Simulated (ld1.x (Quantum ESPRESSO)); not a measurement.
**Scattering properties, TM potential for Pa (Z = 91)**

protactinium, norm-conserving Troullier–Martins (Kleinman–Bylander form), made with ld1.x (Quantum ESPRESSO) 7.5 (LDA (PZ), scalar-relativistic). Core [Xe] 4f14 5d10, reference 5f2 6s2 6p6 6d1.5 7s1.5 7p0. Waves: 6s (bound): rc 2.35 bohr; 6p (bound): rc 1.85 bohr; 6d (bound): rc 3.85 bohr; 5f (bound): rc 1.50 bohr. Local part: all-electron potential smoothed inside 2.75 bohr (lloc = -1). Core correction: none.

Occupied shells without a wave of their own: 7s. They enter only through the test configuration that unscreens the potential.

The phase is arctan(r·u′/u) with u = r·R(r), unwrapped; energies in Ry, scanned from -5 to 5 Ry. A pole is an energy at which the radial function vanishes at the test radius. The pseudo phase is shifted by a multiple of π to meet the all-electron one at the reference energy, and phase errors are pseudo minus all-electron; the curves can meet again beyond the range given. Levels narrower than the energy grid can be missing from the lists of poles.

```
channel  radius (bohr)  reference energy (Ry)  poles, all-electron  poles, pseudo  unbroken range about the reference energy with phases within 0.05 rad  phase error 1 Ry above the reference energy (rad)
      s           4.19                  -3.34           0.42, 4.07           0.71                                                             below -0.7                                             +0.000
      p           4.19                  -1.63          -1.60, 1.31    -1.60, 1.47                                                             below -0.1                                             +0.004
      d           4.19                  -0.17           0.11, 2.81     0.11, 2.70                                                              below 1.1                                             -0.009
      f           4.19                  -0.15          -0.12, 1.89    -0.12, 2.00                                                              below 0.7                                             +0.108
```

Note: ghost state, extra bound levels that the all-electron valence spectrum of the same l lacks: p at -433.7 eV. A true bound ghost makes a file unfit for plane-wave use. The potential misses its own reference levels by up to 0.7 eV.

Phases in the p channel:

```csv
E (Ry),all-electron,pseudo
-5.00,1.460,1.460
-4.48,1.453,1.453
-3.96,1.444,1.444
-3.44,1.433,1.434
-2.92,1.419,1.419
-2.40,1.398,1.398
-1.88,1.351,1.351
-1.36,-1.766,-1.765
-0.84,-1.858,-1.856
-0.32,-2.082,-2.066
0.20,-3.660,-3.476
0.72,-4.539,-4.498
1.24,-4.699,-4.671
1.76,-4.789,-4.754
2.28,-4.895,-4.828
2.80,-5.215,-4.945
3.32,-7.231,-5.392
3.84,-7.671,-7.312
4.36,-7.773,-7.663
4.88,-7.824,-7.759
```

The run behind this took 5.6 s of wall time on one thread (processor not recorded).
